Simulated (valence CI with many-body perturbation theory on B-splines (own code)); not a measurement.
**Lv⁶⁷⁺: E2, M1 decay**

Computed by configuration interaction combined with many-body perturbation theory (CI+MBPT): three valence electrons over a frozen Dirac-Fock core [Kr] 4d10, a basis of 7 s, 7 p, 7 d, 7 f, 4 g, 2 h functions for each j, with the one-electron correlation potential Σ1, the two-electron term Σ2, the three-electron term Σ3, Breit, model QED; selected CI, second order for the rest, scaled by the run's own slope (own B-spline code, finite nucleus).

No measured spectrum was set against this ion. As an estimate, large intervals hold to a few tenths of a per cent, small ones and those within an open d or f shell to about a per cent. The list stops below the first excitations out of the core. Only levels of the ground parity were solved; by the run's estimate the other parity begins above the list, which can be wrong where configurations are misplaced. The start configuration was taken from a lighter ion of the sequence.

Lines 1 to 50 of 120 in falling wavelength, among levels below 2819400 cm⁻¹, chosen from the decays that carry over 1 % of a level's rate. Wavelengths and rates use the calculated energies. Electric multipoles are in the length gauge, E1 and E2 with the static RPA response of the core. Weak lines are less certain than strong ones. Lines between different terms over intervals too small for the method are left out, as are lines whose strength nearly cancels. The highest levels of a list are the least certain. Branching is blank where the lifetime is uncertain.

Levels are named by their leading jj configuration (3d3/2^4 stands for four electrons in 3d with j = 3/2), which in mixed levels can hold well under half, so a name can repeat and another be missing. Letters in brackets count levels of one name in rising energy.

```csv
λ vac (nm),Upper,Lower,Type,A (s⁻¹),Branch %
263.7,(4f5/2^2 4f7/2) J=15/2,(4f5/2^2 4f7/2) J=13/2,M1,3.27e+02,100.0
254.7,(4f5/2^2 4f7/2) J=9/2 [b],(4f5/2^2 4f7/2) J=11/2 [b],M1,3.50e+02,1.6
171.8,(4f5/2^3) J=5/2,(4f5/2^3) J=3/2,M1,3.23e+01,87.6
158.7,(4f5/2^2 4f7/2) J=9/2 [b],(4f5/2^2 4f7/2) J=7/2 [b],M1,2.06e+03,9.2
137.3,(4f5/2^2 4f7/2) J=11/2 [b],(4f5/2^2 4f7/2) J=13/2,M1,6.06e+02,1.3
130.5,(4f5/2^2 4f7/2) J=13/2,(4f5/2^2 4f7/2) J=11/2 [a],M1,4.48e+03,96.9
93.59,(4f5/2^2 4f7/2) J=11/2 [b],(4f5/2^2 4f7/2) J=9/2 [a],M1,1.30e+03,2.8
71.72,(4f5/2^2 4f7/2) J=7/2 [c],(4f5/2^2 4f7/2) J=9/2 [b],M1,4.44e+03,2.8
68.46,(4f5/2^3) J=5/2,(4f5/2^3) J=9/2,E2,4.49e+00,12.2
68.44,(4f5/2^2 4f7/2) J=9/2 [b],(4f5/2^2 4f7/2) J=9/2 [a],M1,2.42e+03,10.9
66.91,(4f5/2^2 4f7/2) J=11/2 [b],(4f5/2^2 4f7/2) J=11/2 [a],M1,1.57e+03,3.4
55.05,(4f5/2^2 4f7/2) J=7/2 [c],(4f5/2^2 4f7/2) J=5/2 [b],M1,2.08e+04,13.3
52.99,(4f5/2^2 4f7/2) J=9/2 [b],(4f5/2^2 4f7/2) J=11/2 [a],M1,6.44e+02,2.9
49.40,(4f5/2^2 4f7/2) J=7/2 [c],(4f5/2^2 4f7/2) J=7/2 [b],M1,3.46e+03,2.2
48.18,(4f5/2 4f7/2^2) J=5/2 [c],(4f5/2 4f7/2^2) J=3/2 [b],M1,3.14e+04,2.2
40.12,(4f5/2^2 4f7/2) J=7/2 [c],(4f5/2^2 4f7/2) J=5/2 [a],M1,9.53e+03,6.1
35.09,(4f5/2 4f7/2^2) J=5/2 [b],(4f5/2^2 4f7/2) J=7/2 [c],M1,3.60e+04,1.2
33.44,(4f5/2 4f7/2^2) J=7/2 [b],(4f5/2^2 4f7/2) J=7/2 [c],M1,2.45e+05,14.0
30.13,(4f7/2^3) J=15/2,(4f5/2 4f7/2^2) J=17/2,M1,4.11e+04,1.4
29.80,(4f5/2 4f7/2^2) J=9/2 [c],(4f5/2^2 4f7/2) J=7/2 [c],M1,6.37e+04,6.9
28.62,(4f5/2^2 4f7/2) J=5/2 [a],(4f5/2^3) J=5/2,M1,1.13e+05,10.0
28.36,(4f5/2^2 4f7/2) J=7/2 [a],(4f5/2^3) J=5/2,M1,4.36e+04,13.6
28.33,(4f5/2^2 4f7/2) J=3/2 [a],(4f5/2^3) J=5/2,M1,7.43e+04,7.0
27.89,(4f5/2 4f7/2^2) J=11/2 [a],(4f5/2^2 4f7/2) J=11/2 [b],M1,8.89e+04,6.3
27.61,(4f5/2 4f7/2^2) J=9/2 [b],(4f5/2^2 4f7/2) J=9/2 [b],M1,3.66e+05,16.1
26.99,(4f5/2 4f7/2^2) J=7/2 [c],(4f5/2^2 4f7/2) J=7/2 [c],M1,3.01e+05,29.7
26.95,(4f5/2 4f7/2^2) J=13/2 [a],(4f5/2^2 4f7/2) J=13/2,M1,2.81e+05,9.2
26.52,(4f5/2 4f7/2^2) J=3/2 [a],(4f5/2^2 4f7/2) J=3/2 [b],M1,5.00e+04,2.1
26.42,(4f5/2 4f7/2^2) J=3/2 [a],(4f5/2^2 4f7/2) J=5/2 [b],M1,1.38e+05,5.9
25.91,(4f5/2 4f7/2^2) J=11/2 [b],(4f5/2^2 4f7/2) J=9/2 [b],M1,2.80e+05,22.6
25.88,(4f5/2 4f7/2^2) J=7/2 [a],(4f5/2^2 4f7/2) J=7/2 [b],M1,1.85e+05,7.9
25.49,(4f5/2 4f7/2^2) J=15/2,(4f5/2^2 4f7/2) J=15/2,M1,6.74e+05,47.9
25.24,(4f5/2^2 4f7/2) J=7/2 [b],(4f5/2^3) J=5/2,M1,1.37e+06,98.2
24.77,(4f5/2 4f7/2^2) J=5/2 [a],(4f5/2^2 4f7/2) J=3/2 [b],M1,1.44e+05,10.0
24.53,(4f5/2^2 4f7/2) J=5/2 [a],(4f5/2^3) J=3/2,M1,1.02e+06,90.0
24.36,(4f7/2^3) J=9/2,(4f5/2 4f7/2^2) J=9/2 [b],M1,1.46e+05,4.7
24.32,(4f7/2^3) J=15/2,(4f5/2 4f7/2^2) J=15/2,M1,8.16e+05,27.1
24.32,(4f5/2^2 4f7/2) J=3/2 [a],(4f5/2^3) J=3/2,M1,9.92e+05,93.0
24.19,(4f5/2 4f7/2^2) J=9/2 [a],(4f5/2^2 4f7/2) J=7/2 [a],M1,5.58e+05,22.5
24.18,(4f7/2^3) J=11/2,(4f5/2 4f7/2^2) J=13/2 [b],M1,1.10e+05,3.5
24.03,(4f7/2^3) J=11/2,(4f5/2 4f7/2^2) J=11/2 [b],M1,6.21e+05,20.0
24.00,(4f5/2^2 4f7/2) J=11/2 [a],(4f5/2^3) J=9/2,M1,1.98e+06,100.0
23.98,(4f5/2^2 4f7/2) J=5/2 [b],(4f5/2^3) J=5/2,M1,7.91e+05,62.2
23.90,(4f5/2^2 4f7/2) J=3/2 [b],(4f5/2^3) J=5/2,M1,4.46e+05,
23.52,(4f5/2 4f7/2^2) J=9/2 [b],(4f5/2^2 4f7/2) J=7/2 [b],M1,1.59e+06,70.2
23.52,(4f5/2 4f7/2^2) J=11/2 [b],(4f5/2^2 4f7/2) J=11/2 [b],M1,7.93e+05,64.0
23.49,(4f5/2 4f7/2^2) J=1/2,(4f5/2^2 4f7/2) J=3/2 [b],M1,1.22e+06,83.2
23.48,(4f5/2 4f7/2^2) J=5/2 [a],(4f5/2^2 4f7/2) J=7/2 [b],M1,2.26e+05,15.7
23.46,(4f5/2 4f7/2^2) J=1/2,(4f5/2^2 4f7/2) J=1/2,M1,1.52e+05,10.4
23.37,(4f5/2 4f7/2^2) J=13/2 [b],(4f5/2^2 4f7/2) J=11/2 [b],M1,3.53e+05,43.6
```

Cost: the calculation behind this took 37 s of wall time on one thread of Intel Xeon at 2.3 GHz. The host was shared with other jobs.
